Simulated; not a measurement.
```xyz
22

C    -0.9311   -0.3340    2.5683
C     0.2650   -0.5349    1.6545
N    -0.0669   -0.4530    0.2350
Ge   -1.0046   -1.8620   -0.4798
Si    0.3621    0.9931   -0.6064
C     2.2035    1.0980   -0.9212
C    -0.5743    1.1012   -2.2198
H    -1.3962    0.6369    2.3827
H    -0.6340   -0.3819    3.6195
H    -1.6880   -1.1058    2.4007
H     1.0219    0.2247    1.8869
H     0.7386   -1.5003    1.8765
H    -0.6128   -3.1071    0.3383
H    -2.5339   -1.6669   -0.3936
H    -0.6125   -2.0378   -1.9555
H    -0.0068    2.1588    0.2573
H     2.5288    0.2974   -1.5911
H     2.4680    2.0556   -1.3791
H     2.7706    1.0074    0.0089
H    -1.6541    1.0279   -2.0681
H    -0.3708    2.0648   -2.6948
H    -0.2725    0.3179   -2.9192
```

Total charge 0; spin multiplicity 1.

(1) List the B3LYP/def2-TZVPP orbital energies in eV. (An estimate is asked.)

## Answers

(1) Computed: Occupied: -10850.20, -1798.56, -1354.56, -1205.46, -1205.46, -1205.45, -388.76, -277.62, -276.49, -276.18, -276.04, -169.12, -143.04, -119.39, -119.37, -119.35, -98.37, -98.36, -98.34, -32.99, -32.95, -32.93, -32.87, -32.86, -23.60, -19.93, -19.12, -18.56, -16.65, -15.15, -13.44, -12.36, -11.98, -11.28, -11.22, -11.05, -10.76, -10.57, -10.19, -9.95, -9.39, -9.18, -8.67, -8.62, -8.42, -6.29. Lowest empty: 0.44, 0.67, 1.01, 1.17, 1.45, 1.57, 1.76, 2.22.

B3LYP here is the variant with VWN-RPA as its local correlation; programs differ in this.
